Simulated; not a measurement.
Reactions of `BB[SiH2]C`.

Gas-phase electronic energies from the program, PBE0-D4/def2-TZVP geometries. CBS: MP2 limit from def2 TZ/QZ plus the TZ coupled-cluster correction, frozen cores. This one scheme is used for every species. DFT in def2-TZVPP. Triplets are unrestricted, without spin–orbit coupling. For Br outer-core shells are correlated without core-valence functions, which leaves a few kJ/mol of doubt a bond. Scalar relativity is left out up to krypton. Each species was taken in one conformer, which may not be the lowest.

| reaction | CCSD(T)/CBS(def2) (kcal/mol) |
| --- | --- |
| `BB[SiH2]C` + HBr → `C[SiH2]BBr` + BH₃ | -19.4 |
| `BB[SiH2]C` + `[NH2][ZnH]` → `C[SiH2][NH][ZnH]` + `BB` | -17.7 |
| `BB[SiH2]C` → `BBC` + `[SiH2]` | 54.2 |
| `BB[SiH2]C` + H–F → `BB[SiH2]F` + CH₄ | -32.3 |
| `BB[SiH2]C` + H₂ → `BB[SiH3]` + CH₄ | -7.0 |
| `BB[SiH2]C` + `OB(Cl)Cl` → `COB(Cl)Cl` + `BB[SiH3]` | 21.3 |
| `BB[SiH2]C` + difluoromethane → `C[SiH2]C(F)F` + `BB` | ? |
| `BB[SiH2]C` + `N=CF` → `C[SiH2]/N=C/F` + `BB` | ? |
| `BB[SiH2]C` → `BB[SiH3]` + `[CH2]` (triplet) | 113.2 |
| `BB[SiH2]C` + NH₃ → `BBN` + `C[SiH3]` | ? |

(1) Fill in the missing values. (Estimate.)

Largest T1 diagnostic: 0.016, for `[NH2][ZnH]`.

Results:

(1) Computed: `BB[SiH2]C` + difluoromethane → `C[SiH2]C(F)F` + `BB`: +5.7 kcal/mol; `BB[SiH2]C` + `N=CF` → `C[SiH2]/N=C/F` + `BB`: -14.4 kcal/mol; `BB[SiH2]C` + NH₃ → `BBN` + `C[SiH3]`: -31.1 kcal/mol.

Wall times of runs on species here (2 to 12 atoms): PBE0-D4/def2-TZVPP single point (24 runs), 0.05 to 4.5 s each; PBE0-D4/def2-TZVP vibrational analysis (22 runs), 0.15 s to 3.5 min each. They ran on 2 to 4 threads of various AMD EPYC, Arm Neoverse and Intel Xeon processors (where recorded). Some hosts were shared, so the times are rough. The program was a development build.
